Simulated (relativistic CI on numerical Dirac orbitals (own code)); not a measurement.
# Slater and spin-orbit integrals, Rn54+

These numbers are calculated, not measured: Dirac-Coulomb-Breit CI, orbitals from a KLI potential per configuration, model QED, unscaled Slater integrals (own radial code, finite nucleus).

Slater integrals F^k, G^k are unscaled and averaged over j, outside the closed core [Ar] 3d10; ζ comes from projecting the Hamiltonian with its Breit term on Σ l·s of the shell.

- 4s²4p²: F^2(4p,4p) = 307980, ζ(4p) = 1.1701e+06 cm⁻¹; <r>(4p) = 0.3274, <r^2>(4p) = 0.1217 (bohr units).
- 4s4p³: F^2(4p,4p) = 307970, G^1(4s,4p) = 402960, ζ(4p) = 1.1695e+06 cm⁻¹; <r>(4s) = 0.3176, <r^2>(4s) = 0.1137, <r>(4p) = 0.3274, <r^2>(4p) = 0.1217 (bohr units).
- 4s²4p4d: ζ(4p) = 1.1713e+06, F^2(4p,4d) = 304840, G^1(4p,4d) = 373180, G^3(4p,4d) = 240340, ζ(4d) = 145550 cm⁻¹; <r>(4p) = 0.3274, <r^2>(4p) = 0.1217, <r>(4d) = 0.3239, <r^2>(4d) = 0.1201 (bohr units).

Averages of the first 10 configurations, taken without configuration mixing, which lowers the lowest level and can move excited configurations by several eV; other configurations of the list can lie among them:

```tsv
Configuration	Parity	States	Average energy above the lowest level (eV)
4s²4p²	even	15	290.5
4s4p³	odd	40	568.5
4s²4p4d	odd	60	593.6
4p⁴	even	15	860.3
4s²4d²	even	45	900.8
4s²4p4f	even	84	837.4
4s4p²4d	even	300	865.7
4s²4f²	even	91	1386.1
4s4p²4f	odd	420	1109.8
4p²4d²	even	675	1446.6
```

The run behind this took 1.3 s of wall time on one thread (processor not recorded).
